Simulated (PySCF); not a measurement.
Calculated NMR data

[PySCF: spin–spin couplings from B3LYP/pcJ-1 (spin–dipole term left out of most H,H and C,H couplings); geometry from GFN2-xTB; NMR shieldings at PBE0/pcSseg-1/GIAO; no solvent model; relativity neglected; fast rotation and ring inversion assumed for equivalent nuclei; one computed conformer]

Chemical shifts δ = σref − σ; ¹H (σref 31.72) and ¹³C (σref 186.93) vs TMS, all at this level. Multiplet labels drop J under 1 Hz and among equivalent protons, and merge close values. Unscaled 3J(H,H) run several per cent high. Splittings of carbon signals by F and P are missing where no couplings were computed. Where no couplings were computed, multiplicities follow the n + 1 count of equivalent neighbours, and m marks all less simple cases (inequivalent or close neighbours, rings, F or P nearby). Acid and N–H amide carbonyl carbons lie up to 10 ppm further downfield in solution (hydrogen bonding). Shifts are as computed. Against solution values, carbons near 30 ppm lie about +3 ppm off and those near 130 ppm about +5 ppm. Of 1211 compounds with measured shifts, 218 miss one by over three times the rms of a fit or turn the order of signals round; such compounds aren't used in these exercises. Groups on amide-type nitrogens are kept apart (slow C–N rotation). OH and NH positions are gas-phase values without hydrogen bonding to other molecules.

**1.** SMILES P(C#C)(C)C#CC, C6H7P. ¹H NMR (400 MHz, computed): δ 2.35 (m, 1H), 2.14 (s, 3H), 1.56 (m, 3H). ¹³C{¹H} NMR (computed): δ 109.4, 98.9, 88.4, 81.9, 20.0, 6.2.

**2.** `CCOCC(N)=O`, C4H9NO2. ¹H NMR (400 MHz, computed): δ 6.28 (br, 1H), 4.58 (br, 1H), 3.91 (s, 2H), 3.64 (q, J = 7.3 Hz, 2H), 1.34 (t, J = 7.3 Hz, 3H). ¹³C{¹H} NMR (computed): δ 169.4 (C), 74.9 (CH2), 70.7 (CH2), 18.0 (CH3).

**3.** SMILES Nc1cccnc1, C5H6N2. ¹H NMR (400 MHz, computed): δ 8.29 (s, 1H), 8.24 (d, 1H), 7.18 (m, 1H), 6.94 (d, 1H), 3.36 (br s, 2H). ¹³C{¹H} NMR (computed): δ 147.0, 144.1, 139.6, 128.5, 122.8.

Wall time of the runs: PBE0/pcSseg-1 NMR shielding (3 runs, 13 to 16 atoms), 14 to 15 s each; B3LYP/pcJ-1 indirect spin-spin coupling (16 atoms), 85 s. They ran on one thread of Arm Neoverse V2 (where recorded). This isn't a like-for-like benchmark. Some hosts were shared, so the times are rough.
